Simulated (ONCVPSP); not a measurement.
What one change does to a pseudopotential (thorium (Th), ONCV)

```
Element                 : Th (Z = 90)
Generator               : ONCVPSP 4.0.1
Type                    : optimised norm-conserving Vanderbilt (ONCV)
Functional              : PBE
Relativity              : scalar-relativistic
Frozen core             : [Xe] 4f14 5d10
Valence charge          : 12
Reference configuration : 6s2 6p6 6d2 7s1.5 (charge +0.5)
Partial waves           : 6s+7s: rc 1.95 bohr, ncon 3, nbas 7, qcut 4.7 1/bohr, 2 projectors; 6p: rc 2.60 bohr, ncon 3, nbas 6, qcut 4.4 1/bohr, 2 projectors, debl 1.6 Ha; 6d: rc 2.90 bohr, ncon 3, nbas 8, qcut 3.3 1/bohr, 2 projectors, debl 1.1 Ha; f scattering state at 0.1 Ha: rc 2.55 bohr, ncon 3, nbas 7, qcut 3.8 1/bohr, 3 projectors, debl 3.1 Ha
Local potential         : polynomial inside 1.80 bohr (lpopt 2, dvloc0 1 Ha)
Core correction         : polynomial model core, fcfact 0.5
```

In the f channel the program set the typed energies aside and used -0.245, 2.855, 5.955 Ha.

All-electron outer shells of the reference configuration (PBE, scalar-relativistic, ld1.x):

| shell | level (eV) | outermost node (bohr) | outermost maximum (bohr) |
| --- | --- | --- | --- |
| 6s | -48.77 | 0.81 | 1.42 |
| 6p | -26.21 | 0.93 | 1.67 |
| 7s | -6.87 | 1.82 | 3.45 |
| 6d | -5.77 | 1.12 | 2.40 |

Change: p: qcut 5.

Cutoffs: the cutoffs (Ha) at which the residual kinetic energy of the hardest occupied pseudo-wave falls to 1 and 0.1 mHa per electron; they do not see the model core or the augmentation charge, which bear on the density cutoff. Errors are all-electron minus pseudo energies relative to the spin-unpolarised reference configuration.

**Question.** What does the change do?

**Answer.** The potential gets neither clearly harder nor softer (9.8 Ha and 25 Ha → 9.8 Ha and 25 Ha); the s channel sets the loose cutoff, while the largest relative change is in p, which becomes harder; the errors of the 4 common tests hardly move; neither file shows a bound ghost.

| quantity | base | changed |
| --- | --- | --- |
| cutoff, loose | 9.8 Ha | 9.8 Ha |
| cutoff, tight | 25 Ha | 25 Ha |
| loose cutoff by channel | s 9.8 Ha, p 4.3 Ha, d 4.3 Ha | s 9.8 Ha, p 7.6 Ha, d 4.3 Ha |
| bound ghosts | none | none |
| GHOST(+) flags under 300 eV | none | none |
| error for 6s2 6p6 6d2 7s2, meV [ΔE -2.81 eV] | +0.8 | +0.8 |
| error for 6s2 6p6 6d2 7s1, meV [ΔE 4.07 eV] | -1.6 | -1.6 |
| error for 6s2 6p6 6d2 7s0, meV [ΔE 16.26 eV] | -8.6 | -9.0 |
| error for 6s2 6p6 6d3 7s0, meV [ΔE 4.99 eV] | -15 | -16 |
| s: phases at 1.98 bohr within 0.05 rad from the reference energy up to (Ha; the scan ends near 5) | 1.7 | 1.7 |
| p: phases at 2.64 bohr within 0.05 rad from the reference energy up to (Ha; the scan ends near 5) | 3.9 | 4.1 |
| d: phases at 2.94 bohr within 0.05 rad from the reference energy up to (Ha; the scan ends near 5) | 4.0 | 4.0 |
| f: phases at 2.59 bohr within 0.05 rad from the reference energy up to (Ha; the scan ends near 5) | 0.4 | 0.4 |
| rms error of d²Exc/dni dnj with the model core, mHa | 0.69 | 0.66 |

Base: The cutoffs count occupied waves only; projector 2 of the f channel, the hardest unoccupied one, needs 67 Ha at the loose tolerance. Changed file: The cutoffs count occupied waves only; projector 2 of the f channel, the hardest unoccupied one, needs 67 Ha at the loose tolerance.

Cost: two timed runs behind this took 5.3 s of wall time each, on one thread (processor not recorded).
